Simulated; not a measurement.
B(H)3(OMe2) (C2H9BO), SMILES B.COC (of its parts, which are bonded in the computed structure), neutral, multiplicity 1.

Geometry optimised at r2SCAN-D4/def2-SVP. The structure was generated by enumeration; whether it is a known compound was not checked.

Two levels are set side by side: PBE/def2-SVPD and PBE0/def2-SVPD. Energy differences of separate SCF runs at the same geometry; the states with an electron removed or added have multiplicity 2 and 2. Differences are taken from unrounded values.

```json
[
 {"quantity": "vertical ionisation energy (eV)", "PBE0": "10.23", "PBE": "9.89", "PBE minus PBE0": "-0.34"},
 {"quantity": "vertical singlet–triplet gap (eV)", "PBE0": "7.18", "PBE": "6.57", "PBE minus PBE0": "-0.61"}
]
```
